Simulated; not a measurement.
All-electron atom: Ga XXXI in 1s1 (the NIST ground configuration). Calculated with a radial shooting solver on a logarithmic mesh with Libxc functionals: scalar-relativistic Kohn-Sham, RPBE, spin-polarised, spherical densities, point nucleus; open shells are filled with parallel spins first.

Unscreened Slater integrals over Kohn-Sham orbitals (cm^-1). They are taken over the spin-up orbitals. Empty in this configuration: 2s.

\begin{tabular}{lr}
integral & value \\ \hline
F0(1s,1s) & 4333100 \\
F0(1s,2s) & 1446500 \\
G0(1s,2s) & 150880 \\
F0(2s,2s) & 1033900 \\
\end{tabular}

The run behind this took 0.03 s of wall time on one thread (processor not recorded).
